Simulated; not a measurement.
Cr V, configuration [Ar] 3d2.

Method: Dirac Kohn-Sham, PBE, spin-unpolarised, spherical densities, point nucleus; open shells are shared between the two j in proportion to 2j + 1; computed with a radial shooting solver on a logarithmic mesh with Libxc functionals.

Energy parts (eV):
total: -28484.676
kinetic: 28823.995
electron-nucleus: -66809.570
Hartree: 10777.154
exchange-correlation: -1276.255

Orbitals (lengths in bohr, moments of r in powers of bohr; <r^-3> diverges for s and p1/2):
| orbital | occ. | eigenvalue (eV) | <r^-3> | <1/r> |
|---|---|---|---|---|
| 1s1/2 | 2 | -5941.100 | - | 23.88 |
| 2s1/2 | 2 | -730.0239 | - | 5.068 |
| 2p1/2 | 2 | -629.2087 | - | 5.006 |
| 2p3/2 | 4 | -620.5701 | 354.1 | 4.930 |
| 3s1/2 | 2 | -132.7651 | - | 1.615 |
| 3p1/2 | 2 | -104.2058 | - | 1.504 |
| 3p3/2 | 4 | -103.0853 | 46.24 | 1.489 |
| 3d3/2 | 0.8 | -58.0722 | 4.527 | 1.238 |
| 3d5/2 | 1.2 | -57.9456 | 4.470 | 1.235 |

The highest occupied level is 3d5/2 at -57.946 eV. For comparison, the ionisation energy in NIST's Atomic Spectra Database is 69.46 eV (semi-empirical). In exact Kohn-Sham theory the highest level is minus the ionisation energy, but local and semilocal functionals leave it too shallow, through self-interaction and a potential that decays too fast; potentials with the right tail come closer. Summed over all electrons, <r^2> = 10.92 bohr^2, which gives a Langevin (diamagnetic) susceptibility term of -8.64 x 10^-6 cm^3/mol.

Beside tabulated values, note that spin-unpolarised runs miss the spin-polarisation part of the exchange energy of open shells.

Run time: the calculation behind this took 0.08 s (wall time) on one thread (processor not recorded).
